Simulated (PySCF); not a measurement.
OZn, SMILES [O]=[Zn]. Heavy atoms are numbered as in [Zn:1]=[O:2].

Coordinates come from a PBE0-D3(BJ)/def2-TZVPD optimisation.

Method: PySCF with B3LYP/def2-TZVPD.

Mulliken values depend strongly on the basis, most of all with diffuse functions as here. ESP charges are fitted to the potential on shells at 1.4 to 2.0 van der Waals radii. Atomic charges (e), one atom of each kind:

```json
[
 {"atom": "Zn1", "meta-Löwdin": "[?]", "ESP fit": "0.73", "Mulliken": "0.39", "IAO": "1.14"},
 {"atom": "O2", "meta-Löwdin": "[?]", "ESP fit": "-0.73", "Mulliken": "-0.39", "IAO": "-1.14"}
]
```

**Question.** Some entries are withheld; supply them. (Estimate from the structure and the level; the computed values follow.)

**Answer.** 
- Zn1, meta-Löwdin: 1.02
- O2, meta-Löwdin: -1.02
